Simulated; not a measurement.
The numbers below are computed, except where a source is named.
Cf4+, configuration [Rn] 5f8. Code: a radial shooting solver on a logarithmic mesh with Libxc functionals. Model: Dirac Kohn-Sham, PBE, spin-unpolarised, spherical densities, point nucleus; open shells fill j = l - 1/2 first.

Radial electron density D(r) = 4 pi r^2 rho(r):

r (bohr)   D(r) (e/bohr)
0.0005893          17.28
0.0007923          25.10
0.001057           35.60
0.001421           50.07
0.001895           68.14
0.002548           90.52
0.003425           115.1
0.004568           137.6
0.006142           153.9
0.008192           158.0
0.01101            149.6
0.01469            138.5
0.01975            141.6
0.02634            166.3
0.03541            191.3
0.04723            182.6
0.06351            157.7
0.0847             171.5
0.1139             188.6
0.1531             143.0
0.2042             124.1
0.2745             140.0
0.3662             92.28
0.4923             51.48
0.6566             46.03
0.8828             30.60
1.177              17.92
1.583              9.357
2.111              2.989
2.839             0.4240
3.786            0.02364
5.09           0.0003145

D(r) has 4 maxima, at r = 0.00775, 0.0384, 0.108, 0.264 bohr, and minima at 0.0164, 0.0672, 0.189 bohr, inside which lie 2.10, 10.77, 30.15 electrons.

Cost: the calculation behind this took 0.21 s on one thread (processor not recorded).
